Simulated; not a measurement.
Isolated molecules relaxed with PBE0-D4/def2-TZVP; ΔE leaves out vibrations. CCSD(T)/CBS is the MP2 limit (def2-TZVPP, def2-QZVPP) plus CCSD(T) − MP2 in def2-TZVPP, frozen cores. This one scheme is used for every species. Functionals use def2-TZVPP. One conformer a species, not always the lowest.

`B[SiH2][SiH](C)F` + CH₃OH → `B[SiH2]OC` + `C[SiH2]F`  (cleavage of the Si–Si bond)

CCSD(T)/CBS gives -83.7 kJ/mol.

(1) Another level gave -78.7 kJ/mol. Which?
A. PBE0-D4/def2-TZVPP
B. CAM-B3LYP-D4/def2-TZVPP
C. r2SCAN0-D4/def2-TZVPP
D. PBE-D4/def2-TZVPP

Largest T1 diagnostic among the species: 0.013.

Answers

(1) C. r2SCAN0-D4 -78.7, CAM-B3LYP-D4 -91.6, PBE-D4 -56.0, PBE0-D4 -64.5 kJ/mol.

Leaving LDA and LC-ωPBE aside and taking each functional with its dispersion term where it has one, the values, not all of them listed here, spread over 36.7 kJ/mol, from BHLYP-D4 to PBE-D4. LDA lies −3.1 kJ/mol from PBE without D4. From PBE to PBE0 (25 % exact exchange), in def2-TZVPP and without D4, ΔE moves by −8.5 kJ/mol.

CCSD(T)/CBS has its own doubt, a few kJ/mol and more with outer-core shells, so smaller differences from it don't rank the levels.

Wall-clock times of runs on species here (6 to 13 atoms): PBE-D4/def2-TZVPP single point (4 runs), 1.4 to 2.8 s each; PBE0-D4/def2-TZVP vibrational analysis (4 runs), 29 s to 2.6 min each. They ran on 2 to 4 threads of various AMD EPYC and Arm Neoverse processors (where recorded). Some hosts were shared with other jobs. The program was a development build.
